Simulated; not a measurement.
Program: an electronic-structure code. Geometries: PBE0-D4/def2-TZVP. ΔE: electronic, gas phase. CCSD(T)/CBS adds triple-zeta CCSD(T) − MP2 to the extrapolated MP2 energy (def2 sets, frozen cores). This one scheme is used for every species. Functionals use def2-TZVPP. For Ga outer-core shells are correlated without core-valence functions, which leaves a few kJ/mol of doubt a bond. Scalar relativity is left out up to krypton. Each species was taken in one conformer, which may not be the lowest.

`N=[C](O)[GaH2]` + NH₃ → `N=[C](N)[GaH2]` + H₂O  (substitution at a C–O bond)

`N=[C](O)[GaH2]`:

```xyz
8

N     0.175    0.986   -1.246
C    -0.319    0.389   -0.243
O    -1.560    0.721    0.165
Ga    0.572   -1.041    0.832
H     1.111    0.653   -1.458
H    -1.873    1.418   -0.436
H     2.017   -1.397    0.337
H    -0.123   -1.729    2.050
```

NH₃:

Z-matrix (Å, degrees):
```
N
H 1 1.013
H 1 1.013 2 107.1
H 1 1.013 2 107.1 3 -114.5
```

`N=[C](N)[GaH2]`:

```xyz
9

N     0.635    1.030    1.184
C     0.178    0.080    0.458
N     0.033   -1.164    1.002
Ga   -0.280    0.329   -1.466
H     0.742    1.885    0.648
H    -0.547   -1.845    0.548
H     0.145   -1.247    2.002
H     0.060    1.738   -2.063
H    -0.966   -0.806   -2.313
```

H₂O:

Z-matrix (Å, degrees):
```
O
H 1 0.960
H 1 0.960 2 105.1
```

```csv
level,ΔE (kJ/mol)
PBE,-0.2
PBE0,-1.2
CCSD/def2-SVP,9.4
MP2/CBS(def2),-8.1
```

What does CCSD(T)/CBS give? (An estimate is asked.)

The calculation gave: -3.5 kJ/mol. The listed levels differ from it by 3.3, 2.3, 12.9, -4.6 kJ/mol.

Largest T1 diagnostic among the species: 0.015.

In def2-TZVPP, CCSD(T) changes the Hartree–Fock value by −5.1 kJ/mol (the triples alone add −0.4 kJ/mol) and MP2 changes it by −9.7 kJ/mol. At CCSD(T), def2-SVP lies +12.9 kJ/mol from the extrapolated value and def2-TZVPP +5.3 kJ/mol. Leaving LDA and LC-ωPBE aside and taking each functional with its dispersion term where it has one, the values, not all of them listed here, spread over 7.9 kJ/mol, from revPBE-D4 to B97M-V. LDA lies −5.2 kJ/mol from PBE without D4.

CCSD(T)/CBS has its own doubt, a few kJ/mol and more with outer-core shells, so smaller differences from it don't rank the levels.

Wall-clock times of runs on species here (3 to 9 atoms): revPBE-D4/def2-TZVPP single point (4 runs), 0.2 to 2.6 s each; PBE-D4/def2-TZVPP single point (4 runs), 0.25 to 3.2 s each; LC-wPBE/def2-TZVPP single point (3 runs), 0.75 to 3.3 s each; B97M-V/def2-TZVPP single point (4 runs), 0.55 to 10 s each; PBE0-D4/def2-TZVP relaxation (4 runs), 0.8 to 47 s each; PBE0-D4/def2-TZVP vibrational analysis (4 runs), 0.8 s to 2.3 min each. They ran on 2 threads of various AMD EPYC and Arm Neoverse processors (where recorded). Some hosts were shared, so the times are rough. The program was a development build.
